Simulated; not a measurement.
Problem. The mean radii <r> (bohr) of the occupied orbitals of an atom or ion are listed with their occupations. Calculated with a radial shooting solver on a logarithmic mesh with Libxc functionals: Dirac Kohn-Sham, PBE, spin-unpolarised, spherical densities, finite nucleus; Fermi nuclear charge, rms radius of each element as measured or else 0.836 A^(1/3) + 0.57 fm.

| orbital | occ. | <r> |
|---|---|---|
| 1s1/2 | 2 | 0.01361 |
| 2s1/2 | 2 | 0.05450 |

Name the element and its charge. Open shells, if any, fill j = l - 1/2 first.

Solution. Z = 92, uranium, charge +88: U88+ in [He] 2s2. The 1s radius gives Z: for a bare nucleus <r> = (2 gamma + 1)/(2Z) with gamma = sqrt(1 - (Z/c)^2), 0.01349 bohr for Z = 92, and screening makes it slightly larger (0.01361 here). The occupations add up to 4, and the charge is Z minus that.

Run time: the run behind this took 0.03 s on one thread (processor not recorded).
